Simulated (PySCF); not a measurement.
## Rn⁶⁶⁺: ionisation energy

Rn⁶⁶⁺ [Ar] 3d2 [3d3/2^2, M_J = 2] → Rn⁶⁷⁺ [Ar] 3d1 [3d3/2^1, M_J = 3/2], as a difference of total energies. All numbers are calculated (PySCF 2.14, the two-component X2C-1e Hamiltonian, in an even-tempered Gaussian basis (15 s from 23 bohr⁻², ratio 2.8; 13 p from 29 bohr⁻², ratio 2.8; 8 d from 29 bohr⁻², ratio 2.8; 3 f from 92 bohr⁻², ratio 3)). Correlated levels: [Ne] frozen; the 72 highest virtual spinors dropped. "Screened" scales the spin-orbit matrix elements by Boettger's factors to mimic the two-electron term; Breit and QED terms are absent.

```tsv
method	ionisation energy (eV)
GHF (spin-free)	7547.6
GMP2 (spin-free)	7547.1
GHF (screened spin-orbit)	7633.5
GMP2 (screened spin-orbit)	7633.3
```

Breit and QED terms and the two-electron picture change are absent.

The spin-free rows relax to the high-spin LS determinant and lack the spin-orbit shift.

The labels give the starting determinants; with spin-orbit coupling the two ends relaxed to ⟨J²⟩ = 6.00, ⟨L²⟩ = 10.10, ⟨S²⟩ = 1.58 and ⟨J²⟩ = 3.75, ⟨L²⟩ = 6.11, ⟨S²⟩ = 0.86.

For comparison: 7630 ± 40 eV (theoretical estimate listed by NIST; NIST Atomic Spectra Database, ionization energies).
